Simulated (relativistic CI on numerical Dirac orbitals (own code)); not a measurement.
**Inner-shell lines of Hg LX**

These numbers are calculated, not measured: Dirac-Coulomb-Breit CI, separate exchange-only KLI orbitals for each configuration, a model potential for QED, unscaled Slater integrals (own radial code, finite nucleus).

Configuration list (outside the closed core 1s2 2p6 3s2 3p6): 2s2 3d3, 2s 3d3 4p. Levels of other configurations are missing.

The table holds the strongest lines. The upper levels have an inner-shell vacancy. Auger decay, open to those above the ionisation limit, is not computed, and radiative decays to configurations outside the model are missing too. Absolute energies can be off by a few tenths of a per cent, so close lines can change order. LS names give the leading component, which can be well under half, for lower levels too. Brackets number the levels in order of energy.

```tsv
E (eV)	Upper	Lower	A (s⁻¹)	gA (s⁻¹)
15351.8	2s 3d3 4p 4H°_9/2 [29]	2s2 3d3 2G_7/2 [5]	1.19e+14	1.19e+15
15352.6	2s 3d3 4p 6G°_7/2 [25]	2s2 3d3 4F_5/2 [2]	1.50e+14	1.20e+15
15354.8	2s 3d3 4p 4D°_7/2 [44]	2s2 3d3 2D_5/2 [7]	1.72e+14	1.38e+15
15355.0	2s 3d3 4p 2H°_11/2 [31]	2s2 3d3 2H_9/2 [4]	1.77e+14	2.12e+15
15356.7	2s 3d3 4p 4G°_11/2 [56]	2s2 3d3 4F_9/2 [9]	1.66e+14	1.99e+15
15357.3	2s 3d3 4p 6G°_9/2 [55]	2s2 3d3 4F_7/2 [8]	1.42e+14	1.42e+15
15358.3	2s 3d3 4p 2I°_13/2 [62]	2s2 3d3 2H_11/2 [12]	1.76e+14	2.47e+15
15359.3	2s 3d3 4p 4F°_9/2 [33]	2s2 3d3 2H_9/2 [4]	1.18e+14	1.18e+15
15360.8	2s 3d3 4p 4G°_11/2 [64]	2s2 3d3 2H_11/2 [12]	9.07e+13	1.09e+15
15362.4	2s 3d3 4p 2G°_9/2 [72]	2s2 3d3 2F_7/2 [14]	1.49e+14	1.49e+15
15363.6	2s 3d3 4p 4G°_11/2 [128]	2s2 3d3 2G_9/2 [17]	1.77e+14	2.13e+15
15367.6	2s 3d3 4p 2F°_7/2 [141]	2s2 3d3 2D_5/2 [19]	1.77e+14	1.42e+15
15375.3	2s 3d3 4p 2I°_11/2 [75]	2s2 3d3 2H_11/2 [12]	9.69e+13	1.16e+15
15378.1	2s 3d3 4p 2G°_9/2 [79]	2s2 3d3 2H_11/2 [12]	1.57e+14	1.57e+15
15384.3	2s 3d3 4p 2F°_7/2 [133]	2s2 3d3 2G_9/2 [17]	1.79e+14	1.43e+15
15540.5	2s 3d3 4p 4G°_7/2 [93]	2s2 3d3 4F_5/2 [2]	1.38e+14	1.10e+15
15540.7	2s 3d3 4p 4H°_13/2 [155]	2s2 3d3 2H_11/2 [12]	7.82e+13	1.09e+15
15541.8	2s 3d3 4p 2G°_9/2 [103]	2s2 3d3 2H_9/2 [4]	1.55e+14	1.55e+15
15542.2	2s 3d3 4p 4G°_11/2 [104]	2s2 3d3 2H_9/2 [4]	9.68e+13	1.16e+15
15543.0	2s 3d3 4p 4F°_9/2 [150]	2s2 3d3 4F_9/2 [9]	1.16e+14	1.16e+15
15544.4	2s 3d3 4p 4D°_7/2 [151]	2s2 3d3 4F_9/2 [9]	1.50e+14	1.20e+15
15544.9	2s 3d3 4p 2H°_11/2 [163]	2s2 3d3 2H_11/2 [12]	1.45e+14	1.75e+15
15546.5	2s 3d3 4p 2G°_7/2 [107]	2s2 3d3 2H_9/2 [4]	2.05e+14	1.64e+15
15549.6	2s 3d3 4p 4F°_9/2 [212]	2s2 3d3 2G_9/2 [17]	1.53e+14	1.53e+15
15550.2	2s 3d3 4p 2F°_7/2 [213]	2s2 3d3 2G_9/2 [17]	1.97e+14	1.58e+15
15552.3	2s 3d3 4p 2H°_9/2 [114]	2s2 3d3 2G_7/2 [5]	1.59e+14	1.59e+15
15553.8	2s 3d3 4p 2H°_11/2 [117]	2s2 3d3 2H_9/2 [4]	1.43e+14	1.71e+15
15553.9	2s 3d3 4p 2F°_5/2 [207]	2s2 3d3 2D_3/2 [16]	2.47e+14	1.48e+15
15555.8	2s 3d3 4p 2F°_7/2 [131]	2s2 3d3 2D_5/2 [7]	1.69e+14	1.36e+15
15556.7	2s 3d3 4p 4D°_7/2 [195]	2s2 3d3 2F_5/2 [15]	1.43e+14	1.14e+15
15559.7	2s 3d3 4p 4G°_11/2 [169]	2s2 3d3 4F_9/2 [9]	1.58e+14	1.89e+15
15560.0	2s 3d3 4p 2G°_9/2 [197]	2s2 3d3 2F_7/2 [14]	1.29e+14	1.29e+15
15560.8	2s 3d3 4p 2I°_13/2 [185]	2s2 3d3 2H_11/2 [12]	1.79e+14	2.51e+15
15563.9	2s 3d3 4p 2F°_7/2 [229]	2s2 3d3 2D_5/2 [19]	1.52e+14	1.22e+15
15566.3	2s 3d3 4p 4G°_11/2 [214]	2s2 3d3 2G_9/2 [17]	1.77e+14	2.12e+15
```

The calculation behind this took 0.25 s of wall time on one thread (processor not recorded).
